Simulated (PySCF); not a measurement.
Several molecules and their computed UV-vis stick spectra, shuffled. Method used: TDDFT PBE0/def2-SVPD, vertical, gas phase, core orbitals frozen in the response in PySCF 2.14.0, density-fitted response routines. Geometries: PBE0-D3(BJ)/def2-SVP; one conformer of each isolated species. Triplets are in the Tamm–Dancoff approximation. Atoms past krypton carry core potentials; spin–orbit coupling is left out.

A. `O=C=CCl`
B. `C[S](C)->[In]([CH3])([CH3])[CH3]`
C. `C1CCS(=O)(O1)=O`
D. `FP(F)P([SiH3])[SiH3]`
E. `N1[C@@H](C)CN[SiH2]1`

Lowest singlet levels (six at most, fewer where fewer were computed) with oscillator strengths:

1. 5.70 eV (f 0.011); 5.77 eV (f 0.009); 6.03 eV (f 0.000); 6.21 eV (f 0.007); 6.89 eV (f 0.014); 7.03 eV (f 0.016)
2. 4.75 eV (f 0.005); 5.44 eV (f 0.123); 5.72 eV (f 0.001); 5.88 eV (f 0.024); 6.03 eV (f 0.020); 6.10 eV (f 0.015)
3. 2.86 eV (f 0.000); 5.83 eV (f 0.004); 5.97 eV (f 0.003); 6.68 eV (f 0.001); 7.02 eV (f 0.000); 7.30 eV (f 0.135); T1 2.40 eV
4. 5.64 eV (f 0.068); 5.69 eV (f 0.072); 5.83 eV (f 0.008); 5.85 eV (f 0.014); 5.89 eV (f 0.014); 5.94 eV (f 0.004); T1 5.31 eV
5. 7.74 eV (f 0.007); 7.95 eV (f 0.009); 8.09 eV (f 0.007); 8.28 eV (f 0.020); 8.31 eV (f 0.007); 8.43 eV (f 0.040); T1 7.26 eV

**Question.** Match each spectrum to its molecule.

**Answer.** 1 = E, 2 = D, 3 = A, 4 = B, 5 = C.
- A: S1 at 2.86 eV, HOMO→LUMO (99%); Löwdin shares by element: HOMO carbon 53%, chlorine 27%, oxygen 18%; LUMO carbon 50%, oxygen 29%, chlorine 18%; HOMO -7.06 and LUMO -2.22 eV; point group Cs, 2 of its 6 listed states under f = 0.0005.
- B: S1 at 5.64 eV, HOMO→LUMO (81%), HOMO→LUMO+2 (15%); Löwdin shares by element: HOMO carbon 57% or more, indium 19% (atoms not listed hold the other 24%); LUMO indium 46%, sulfur 6%, carbon 4% or more (atoms not listed hold the other 44%); HOMO -6.61 and LUMO -0.03 eV.
- C: S1 at 7.74 eV, HOMO→LUMO (82%); Löwdin shares by element: HOMO oxygen 84%, carbon 5% or more; LUMO carbon 26% or more, sulfur 16%, hydrogen 10% or more (atoms not listed hold the other 49%); HOMO -8.74 and LUMO 0.16 eV.
- D: S1 at 4.75 eV, HOMO→LUMO (98%); Löwdin shares by element: HOMO phosphorus 75%, fluorine 12%; LUMO phosphorus 55%, fluorine 21% (atoms not listed hold the other 24%); HOMO -7.31 and LUMO -1.18 eV.
- E: S1 at 5.70 eV, HOMO→LUMO (93%); Löwdin shares by element: HOMO nitrogen 63%, carbon 14% or more (atoms not listed hold the other 23%); LUMO silicon 32%, hydrogen 32% or more (atoms not listed hold the other 35%); HOMO -6.56 and LUMO 0.43 eV.
B and E have S1 within 0.07 eV of each other; their strongest listed levels stand at 5.69 eV (f 0.072) and 7.03 eV (f 0.016).

Timing: 5 timed runs behind this (TDDFT PBE0/def2-SVPD; inputs of 5 to 22 atoms) needed 11 s to 3.1 min of wall time each (median 43 s), on one thread of Arm Neoverse V1 or Intel Xeon Platinum 8259CL (where recorded). Some hosts were shared with other jobs.
